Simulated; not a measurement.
The structure below was handed to an optimiser as a first guess. C6H12 (intended: SMILES CCC=C(C)C), flat 2D drawing taken as the geometry.

```xyz
18

C      2.7420     0.0791     0.0000
C      1.3649    -0.4645     0.0000
C     -0.0122    -1.0082     0.0000
C     -1.1716    -0.0874     0.0000
C     -0.9539     1.3770     0.0000
C     -2.5487    -0.6311     0.0000
H      3.1500    -0.9543     0.0000
H      2.3343     1.1119     0.0000
H      3.7741     0.4866     0.0000
H      1.0859     0.6109     0.0000
H      1.7725    -1.4970     0.0000
H     -0.1721    -2.0839     0.0000
H     -2.0515     1.5402     0.0000
H      0.1558     1.3488     0.0000
H     -0.7908     2.4739     0.0000
H     -2.9563     0.4012     0.0000
H     -2.1409    -1.6642     0.0000
H     -3.5818    -1.0390     0.0000
```
Charge 0, spin multiplicity 1.

### Question
Does this structure survive relaxation with PBE-D3(BJ)/def2-TZVP, restricted as run, and what comes out?

### Answer
After 38 energy evaluations the energy has fallen by 1848.6 kJ/mol and it ends as a complex of C6H10 + H2 (closest contact H10···H15 2.7 Å), SMILES C=C(C)/C=C\C.[H][H]. Against the intended bonding: No longer counted as bonds: C2–H10 (1.11 → 2.87 Å), C5–H14 (1.11 → 3.84 Å). Newly counted as bonds: H10–H14 (1.19 → 0.75 Å). The end point (C1): minimum of the loosely bound pieces.

Final geometry:
```xyz
18

C      1.9849     0.0450     0.8892
C      1.3139    -0.8644    -0.0895
C      0.0070    -0.8998    -0.4169
C     -1.0820    -0.0500     0.0863
C     -0.9505     1.2716     0.3065
C     -2.3962    -0.7554     0.3064
H      2.7393    -0.5038     1.4730
H      1.2651     0.5093     1.5769
H      2.5213     0.8604     0.3740
H      1.3410     1.1277    -2.1615
H      1.9627    -1.5997    -0.5764
H     -0.3100    -1.6911    -1.1065
H     -1.7894     1.8655     0.6740
H      1.6248     1.7374    -2.5020
H     -0.0234     1.8018     0.0920
H     -3.1756    -0.0615     0.6469
H     -2.7407    -1.2339    -0.6249
H     -2.2923    -1.5593     1.0523
```

Another start of this set ends 145.2 kJ/mol lower at this level (the intended structure, SMILES CCC=C(C)C; C1). The run left the plane of its flat start without a push: numerical noise or an electronic solution of lower symmetry broke it. Distances between the pieces and their soft modes are only loosely converged. Bonds are judged by distance (1.2 times the sum of covalent radii, 1.32 for bridging hydrogen, 1.5 where pieces are held stiffly; atoms across a flat four-ring of two O, N, S or halogen bridges, and doubly bridged s-block atoms, are not joined).
